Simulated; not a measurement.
Reactions of C₂H₈AlFSi, SMILES `[CH3][AlH][SiH2]CF`.

Calculated with an electronic-structure code (gas phase, PBE0-D4/def2-TZVP geometries, no zero-point term in ΔE). CBS: MP2 limit from def2 TZ/QZ plus the TZ coupled-cluster correction, frozen cores. This one scheme is used for every species. Functionals use def2-TZVPP. Elements past krypton have def2 core potentials. For Br, I, Sn outer-core shells are correlated without core-valence functions, which leaves a few kJ/mol of doubt a bond. Scalar relativity is left out up to krypton. Each species was taken in one conformer, which may not be the lowest. Close contacts that the SMILES don't draw, and that count in the energies: F···Al 2.06 Å in `[CH3][AlH][SiH2]CF`; Al···F 2.02 Å in `FC[SiH2][AlH][Cl]`; Br···Al 2.67 Å in `[CH3][AlH][SiH2]Br`.

| reaction | ωB97X-V (kcal/mol) | r2SCAN-D4 (kcal/mol) | CCSD(T)/CBS(def2) (kcal/mol) |
| --- | --- | --- | --- |
| `[CH3][AlH][SiH2]CF` + `B[SiH2]CBr` → `B[SiH2][CH2][AlH][CH3]` + `FC[SiH2]Br` | -33.6 | -34.5 | -34.5 |
| `[CH3][AlH][SiH2]CF` + `N#[C][SnH3]` → `N#C[SiH2]CF` + `[CH3][AlH][SnH3]` | -5.8 | -6.8 | -7.0 |
| `[CH3][AlH][SiH2]CF` + `[SiH3]Cl` → `[CH3][AlH][Cl]` + `FC[SiH2][SiH3]` | -13.7 | -13.7 | -13.4 |
| `[CH3][AlH][SiH2]CF` + `C[SiH](Cl)S[SiH2]Cl` → `FC[SiH2][AlH][Cl]` + `C[SiH2]S[SiH](C)Cl` | -19.1 | -18.9 | -19.3 |
| `[CH3][AlH][SiH2]CF` + `C[SiH2]O` → `[CH3][AlH][O][SiH2]C` + `FC[SiH3]` | -33.4 | -32.5 | -33.6 |
| `[CH3][AlH][SiH2]CF` + HI → `FC[SiH2]I` + `[CH3][AlH2]` | -13.2 | -12.0 | -13.8 |
| `[CH3][AlH][SiH2]CF` + `[F][SnH2][Br]` → `FC[SiH2][SnH2][F]` + `[CH3][AlH][Br]` | -15.1 | -14.8 | -15.4 |
| `[CH3][AlH][SiH2]CF` + `[SiH3][SnH3]` → `[CH3][AlH][SiH2][SnH3]` + `FC[SiH3]` | 3.4 | 3.9 | 2.8 |
| `[CH3][AlH][SiH2]CF` + CH₃OH → `CO[SiH2][AlH][CH3]` + `CF` | -17.2 | -16.4 | -17.3 |
| `[CH3][AlH][SiH2]CF` + `C[SiH2]Br` → `[CH3][AlH][SiH2]Br` + `C[SiH2]CF` | 5.3 | 4.6 | 5.2 |

Largest T1 diagnostic: 0.014, for `N#[C][SnH3]`.

Wall times of runs on species here (2 to 15 atoms): PBE0-D4/def2-TZVPP single point (30 runs), 0.35 to 7.5 s each on 2 to 4 threads, plus one NVIDIA H100 GPU for 2 of the runs; CCSD(T)/def2-TZVPP single point (30 runs), 0.8 s to 20 min each on 2 to 4 threads, plus one NVIDIA H100 GPU for 5 of the runs. They ran on various AMD EPYC and Arm Neoverse processors (where recorded). Some hosts and some GPUs were shared, and the program was a development build.
